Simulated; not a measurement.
Relaxation path of [W(O)2(OH)]+ (intended: SMILES [O]=[W+](=[O])[OH]) (bond O4-H5 stretched by 1.4 A). Method: PBE/def2-TZVP with def2 ECPs, restricted.

SMILES: [O]=[W+]([OH])=[O]
```xyz
5

W      0.6787    -0.1622     0.7329
O      1.9750    -0.9145    -0.1441
O     -0.1426    -1.2876     1.7714
O     -0.4964     0.6721    -0.4174
H     -2.0145     1.6924    -1.9430
```
Charge +1, spin multiplicity 1.

Energy above the end point at the optimiser's evaluations (trial steps that it rejected included):

```
evaluation  kcal/mol
----------  --------
1             124.77
2             112.66
3             100.30
4              82.00
5              54.68
6              18.41
7              16.08
8               1.82
9               2.68
10              0.40
11              0.23
12              0.01
13              0.00
14              0.00
15              0.00
```

Distances along the way (Å):

| evaluation | O4–H5 | W1–O3 | W1–O2 |
|---|---|---|---|
| 1 | 2.38 | 1.74 | 1.74 |
| 3 | 1.95 | 1.73 | 1.73 |
| 6 | 1.16 | 1.72 | 1.72 |
| 9 | 1.02 | 1.72 | 1.72 |
| 12 | 0.98 | 1.70 | 1.70 |
| 15 | 0.98 | 1.70 | 1.70 |

Outcome: the intended bonds are there; minimum (Cs). Spin–orbit coupling is left out, which matters for heavy atoms.
